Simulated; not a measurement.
Reactions of AlClFH₃OSi (`[F][Al]([Cl])[O][SiH3]`).

Isolated molecules relaxed with PBE0-D4/def2-TZVP; ΔE leaves out vibrations. CCSD(T)/CBS is the MP2 limit (def2-TZVPP, def2-QZVPP) plus CCSD(T) − MP2 in def2-TZVPP, frozen cores. This one scheme is used for every species. DFT in def2-TZVPP. Open shells (•) are unrestricted, without spin–orbit coupling. For Br, Ge outer-core shells are correlated without core-valence functions, which leaves a few kJ/mol of doubt a bond. Scalar relativity is left out up to krypton. One conformer a species, not always the lowest.

| reaction | ωB97X-V (kJ/mol) | CCSD(T)/CBS(def2) (kJ/mol) |
| --- | --- | --- |
| `[F][Al]([Cl])[O][SiH3]` + HBr → `[SiH3][O][Al]([Cl])[Br]` + H–F | 23 | 18 |
| `[F][Al]([Cl])[O][SiH3]` + `O[SiH3]` → `[F][Al]([O][SiH3])[O][SiH3]` + HCl | 2 | 0 |
| `[F][Al]([Cl])[O][SiH3]` + HCl → `[SiH3][O][Al]([Cl])[Cl]` + H–F | 21 | 19 |
| `[F][Al]([Cl])[O][SiH3]` + CH₃SH → `C[S][Al]([F])[Cl]` + `O[SiH3]` | 51 | 51 |
| `[F][Al]([Cl])[O][SiH3]` → `[O][Al]([F])[Cl]`• + `[SiH3]`• | 570 | 583 |
| `[F][Al]([Cl])[O][SiH3]` + `[CH3][Ge][OH]` → `[CH3][Ge][O][SiH3]` + `[OH][Al]([F])[Cl]` | 10 | 9 |
| `[F][Al]([Cl])[O][SiH3]` + `OB(O)S` → `OB(O)S[SiH3]` + `[OH][Al]([F])[Cl]` | 56 | 55 |
| `[F][Al]([Cl])[O][SiH3]` → `[OH][Al]([F])[Cl]` + `[SiH2]` | 352 | 343 |

Largest T1 diagnostic: 0.015, for `[SiH3]`•.

Wall-clock times of runs on species here (2 to 12 atoms): PBE0-D4/def2-TZVPP single point (18 runs), 0.15 to 15 s each on 2 to 4 threads; PBE0-D4/def2-TZVP vibrational analysis (18 runs), 0.9 s to 7.9 min each on 2 to 4 threads, plus one NVIDIA H100 GPU for one of the runs. They ran on various AMD EPYC, Arm Neoverse and Intel Xeon processors (where recorded). Some hosts and some GPUs were shared, so the times are rough. The program was a development build.
